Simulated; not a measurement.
# Molecular dynamics of CH$_{6}$O$_{2}$Sn

Input:

```yaml
crystal:
  periodic: [false, false, false]
  atoms:
    - { symbol: Sn, position_ang: [-0.27761, 0.157662, 0.611573] }
    - { symbol: H, position_ang: [1.110563, -0.173238, 1.664623] }
    - { symbol: O, position_ang: [1.869565, -0.02402, 0.282244] }
    - { symbol: H, position_ang: [2.141811, -0.905103, -0.027723] }
    - { symbol: C, position_ang: [-0.932742, 1.776227, -0.673683] }
    - { symbol: H, position_ang: [-1.549124, 1.338332, -1.471462] }
    - { symbol: H, position_ang: [-1.508823, 2.524219, -0.112003] }
    - { symbol: H, position_ang: [-0.027893, 2.238054, -1.095708] }
    - { symbol: O, position_ang: [-1.109516, -1.399206, -0.350718] }
    - { symbol: H, position_ang: [-1.051732, -2.224125, 0.150857] }
basis:
  gaussian: { orbitals: def2-SVP }
hamiltonian:
  xc: b3lyp
md:
  timestep: 0.5
  n_steps: 200
  ensemble: nve
  temperature: 300.0
  initial_velocities: maxwell_boltzmann
  seed: 11219
```

Command:

```bash
$ dft run input.yaml --threads 2 --pin off --max-ram 3072MiB --backend cpu --events-out ev --progress --plain --runs-dir out
```

It starts at the highest image of a converged band. Of that band: Neighbouring images differ by up to 1.6 eV, so the band resolves the path poorly. A vibrational analysis at the climbing image gives one clearly imaginary mode, 1198i cm⁻¹: a first-order saddle point.

Output, in part (one step line in 7, the closing report, with atoms numbered from 0):

```
md step     0: t =     0.00 fs  T =   300.0 K  F+E_penalty+E_count = -11056.78147888 eV  E_kin = 0.310224 eV  conserved = -11056.47125489 eV  (28 SCF iters)
md step     7: t =     3.50 fs  T =   271.1 K  F+E_penalty+E_count = -11056.75104038 eV  E_kin = 0.280373 eV  conserved = -11056.47066765 eV  (34 SCF iters)
md step    14: t =     7.00 fs  T =   348.1 K  F+E_penalty+E_count = -11056.82981658 eV  E_kin = 0.359982 eV  conserved = -11056.46983434 eV  (33 SCF iters)
md step    21: t =    10.50 fs  T =   715.0 K  F+E_penalty+E_count = -11057.20955591 eV  E_kin = 0.739383 eV  conserved = -11056.47017283 eV  (33 SCF iters)
md step    28: t =    14.00 fs  T =  1244.8 K  F+E_penalty+E_count = -11057.75841114 eV  E_kin = 1.287218 eV  conserved = -11056.47119291 eV  (33 SCF iters)
md step    35: t =    17.50 fs  T =  1607.7 K  F+E_penalty+E_count = -11058.13432081 eV  E_kin = 1.662470 eV  conserved = -11056.47185040 eV  (29 SCF iters)
md step    42: t =    21.00 fs  T =  1658.4 K  F+E_penalty+E_count = -11058.18669912 eV  E_kin = 1.714952 eV  conserved = -11056.47174727 eV  (33 SCF iters)
md step    49: t =    24.50 fs  T =  1453.4 K  F+E_penalty+E_count = -11057.97372079 eV  E_kin = 1.502888 eV  conserved = -11056.47083277 eV  (32 SCF iters)
md step    56: t =    28.00 fs  T =  1124.2 K  F+E_penalty+E_count = -11057.63315326 eV  E_kin = 1.162504 eV  conserved = -11056.47064966 eV  (33 SCF iters)
md step    63: t =    31.50 fs  T =   707.4 K  F+E_penalty+E_count = -11057.20254561 eV  E_kin = 0.731466 eV  conserved = -11056.47107912 eV  (32 SCF iters)
md step    70: t =    35.00 fs  T =   311.6 K  F+E_penalty+E_count = -11056.79285483 eV  E_kin = 0.322206 eV  conserved = -11056.47064926 eV  (33 SCF iters)
md step    77: t =    38.50 fs  T =   288.9 K  F+E_penalty+E_count = -11056.76909531 eV  E_kin = 0.298731 eV  conserved = -11056.47036445 eV  (33 SCF iters)
md step    84: t =    42.00 fs  T =   651.7 K  F+E_penalty+E_count = -11057.14472395 eV  E_kin = 0.673946 eV  conserved = -11056.47077771 eV  (32 SCF iters)
md step    91: t =    45.50 fs  T =  1000.9 K  F+E_penalty+E_count = -11057.50587832 eV  E_kin = 1.035031 eV  conserved = -11056.47084697 eV  (29 SCF iters)
md step    98: t =    49.00 fs  T =  1278.0 K  F+E_penalty+E_count = -11057.79276259 eV  E_kin = 1.321560 eV  conserved = -11056.47120281 eV  (33 SCF iters)
md step   105: t =    52.50 fs  T =  1534.2 K  F+E_penalty+E_count = -11058.05796942 eV  E_kin = 1.586506 eV  conserved = -11056.47146387 eV  (32 SCF iters)
md step   112: t =    56.00 fs  T =  1649.4 K  F+E_penalty+E_count = -11058.17700377 eV  E_kin = 1.705615 eV  conserved = -11056.47138915 eV  (31 SCF iters)
md step   119: t =    59.50 fs  T =  1352.3 K  F+E_penalty+E_count = -11057.86946037 eV  E_kin = 1.398418 eV  conserved = -11056.47104240 eV  (33 SCF iters)
md step   126: t =    63.00 fs  T =   755.3 K  F+E_penalty+E_count = -11057.25162055 eV  E_kin = 0.781005 eV  conserved = -11056.47061584 eV  (33 SCF iters)
md step   133: t =    66.50 fs  T =   317.0 K  F+E_penalty+E_count = -11056.79835728 eV  E_kin = 0.327845 eV  conserved = -11056.47051236 eV  (33 SCF iters)
md step   140: t =    70.00 fs  T =   205.0 K  F+E_penalty+E_count = -11056.68274584 eV  E_kin = 0.212038 eV  conserved = -11056.47070826 eV  (33 SCF iters)
md step   147: t =    73.50 fs  T =   363.9 K  F+E_penalty+E_count = -11056.84646258 eV  E_kin = 0.376295 eV  conserved = -11056.47016730 eV  (30 SCF iters)
md step   154: t =    77.00 fs  T =   900.4 K  F+E_penalty+E_count = -11057.40148303 eV  E_kin = 0.931111 eV  conserved = -11056.47037157 eV  (32 SCF iters)
md step   161: t =    80.50 fs  T =  1495.2 K  F+E_penalty+E_count = -11058.01800947 eV  E_kin = 1.546190 eV  conserved = -11056.47181990 eV  (31 SCF iters)
md step   168: t =    84.00 fs  T =  1642.4 K  F+E_penalty+E_count = -11058.17024052 eV  E_kin = 1.698335 eV  conserved = -11056.47190543 eV  (33 SCF iters)
md step   175: t =    87.50 fs  T =  1488.7 K  F+E_penalty+E_count = -11058.01059280 eV  E_kin = 1.539483 eV  conserved = -11056.47111008 eV  (33 SCF iters)
md step   182: t =    91.00 fs  T =  1349.4 K  F+E_penalty+E_count = -11057.86654509 eV  E_kin = 1.395380 eV  conserved = -11056.47116548 eV  (32 SCF iters)
md step   189: t =    94.50 fs  T =  1029.0 K  F+E_penalty+E_count = -11057.53510781 eV  E_kin = 1.064074 eV  conserved = -11056.47103383 eV  (31 SCF iters)
md step   196: t =    98.00 fs  T =   498.4 K  F+E_penalty+E_count = -11056.98576112 eV  E_kin = 0.515351 eV  conserved = -11056.47041037 eV  (33 SCF iters)
md step   200: t =   100.00 fs  T =   310.3 K  F+E_penalty+E_count = -11056.79088786 eV  E_kin = 0.320844 eV  conserved = -11056.47004345 eV  (29 SCF iters)
Total energy: -11056.79113467 eV, -406.3295796371 hartree
Atom 0 at    -0.235514     0.161443     0.584971 Å, force    -2.458934     2.225235    -0.042556 eV/Å
Atom 1 at    -1.735574     0.224045     1.449395 Å, force     0.518585    -0.044634     1.541702 eV/Å
Atom 2 at     1.617887    -0.140135     0.186965 Å, force     1.960763     0.463111     0.963308 eV/Å
Atom 3 at     1.481417    -0.796310    -0.486463 Å, force     0.353230    -1.108502    -0.848816 eV/Å
Atom 4 at    -0.899974     1.885735    -0.535414 Å, force    -0.517626     0.211495     0.770896 eV/Å
Atom 5 at    -1.260746     1.544658    -1.511687 Å, force     0.252617     0.400234    -0.341008 eV/Å
Atom 6 at    -1.765435     2.139505     0.078952 Å, force    -0.815339    -0.407800     0.050020 eV/Å
Atom 7 at    -0.432400     2.865890    -0.449849 Å, force     1.035371     0.039006    -0.839369 eV/Å
Atom 8 at    -0.931013    -1.467484    -0.191106 Å, force    -0.285500    -1.821567    -1.037753 eV/Å
Atom 9 at    -1.359062    -2.003118     0.492390 Å, force    -0.043167     0.043421    -0.216425 eV/Å
Dipole moment:    -0.192202     0.040829     0.347148 e Å
```

All steps were run. The conserved energy stayed within 0.16 meV per atom of its start (net change 0.12 meV per atom), so the integration is sound. The kinetic energy rose, since the run started high on the potential surface and went downhill. A run of 0.1 ps of so small a system gives no equilibrium averages. The orbitals stay closed-shell, which can raise the energy where a bond breaks towards radicals; this wasn't checked here.

Between its relaxed ends the band would form H2–O3 and break Sn1–H2. These pairs go: H2–O3 1.58 → 3.60 Å, Sn1–H2 1.77 → 1.73 Å. In the last frame they stand as before the step (other bonds may differ from the relaxed reactants and products). It ends as one piece, CH6O2Sn. Pairs count as bonded within 1.25 times the sum of covalent radii (0.12 Å more for H–H).

Last frame:

```xyz
10
Properties=species:S:1:pos:R:3
Sn -0.235 0.161 0.585
H -1.736 0.224 1.449
O 1.618 -0.140 0.187
H 1.481 -0.796 -0.486
C -0.900 1.886 -0.535
H -1.261 1.545 -1.512
H -1.765 2.139 0.079
H -0.432 2.866 -0.450
O -0.931 -1.468 -0.191
H -1.359 -2.003 0.492
```

Run time: 9.3 min on 2 threads of Arm Neoverse V1, with other jobs on the host, peak memory 0.21 GiB.
